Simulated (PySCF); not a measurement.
Predicted microwave data (PySCF 2.14.0, PBE0-D3(BJ)/def2-SVP geometry optimisation, gas phase) for one isomer of C4H7NSi:

```
Rotational constants : A = 4187, B = 2022, C = 1497 MHz
Dipole components    : |μa| = 0.26 D, |μb| = 0.33 D, |μc| = 0.83 D
Inertial defect      : -32.94 u·Å²
κ                    : -0.61
```

Question: Which structure is it? (One computed conformer of each.)
A. `[NH2:1][SiH:2]1[CH:3]=[CH:4][CH:5]=[CH:6]1` with H–N1–Si2–C3 166° and -53°
B. `[CH:1]#[C:2][CH2:3][SiH2:4][N:5]=[CH2:6]` with C2–C3–Si4–N5 -66°, C3–Si4–N5–C6 113°
C. `CC#C/C=N\[SiH3]`
D. `[CH:1]#[C:2][CH2:3]/[CH:4]=[N:5]/[SiH3:6]` with C2–C3–C4–N5 0°
E. `[N:1]#[C:2][SiH2:3][CH:4]1[CH2:5][CH2:6]1` with C2–Si3–C4–C5 38°
F. `[CH2:1]=[N:2][SiH2:3][C:4]#[C:5][CH3:6]` with C1–N2–Si3–C4 0°

Answer: B. It is C#CC[SiH2]N=C, an asymmetric top, point group C1. The candidates at the same level (rigid rotor, commonest isotopes):

```
         SMILES  A (MHz)  B (MHz)  C (MHz)  μa (D)  μb (D)  μc (D)  Δ (u·Å²)  point group                        rotor
  C=N[SiH2]C#CC     5835     1389     1145    2.61    1.59    0.00     -9.17      near Cs               asymmetric top
CC#C/C=N\[SiH3]     6213     1306     1101    3.07    0.87    0.02     -9.14            –  near-prolate asymmetric top
 N#C[SiH2]C1CC1     4404     2141     1655    3.15    2.04    0.02    -45.46      near Cs               asymmetric top
 N[SiH]1C=CC=C1     5687     2495     1949    0.40    0.65    1.06    -32.11            –               asymmetric top
  C#CC[SiH2]N=C     4187     2022     1497    0.26    0.33    0.83    -32.94           C1               asymmetric top
C#CC/C=N/[SiH3]     7413     1281     1114    0.14    1.80    0.00     -9.05           Cs  near-prolate asymmetric top
```

`N[SiH]1C=CC=C1` has A 36 % too high; `CC#C/C=N\[SiH3]` has A 48 % too high; `C=N[SiH2]C#CC` has A 39 % too high; `C#CC/C=N/[SiH3]` has A 77 % too high; `N#C[SiH2]C1CC1` has C 11 % too high. No structure here is proved a minimum.

Run times: 6 timed runs behind this (PBE0-D3(BJ)/def2-SVP geometry optimisation; inputs of 13 atoms) took 27 to 86 s of wall time each (median 65 s), on one thread of various Arm Neoverse processors (where recorded). Some hosts were shared, so the times are rough.
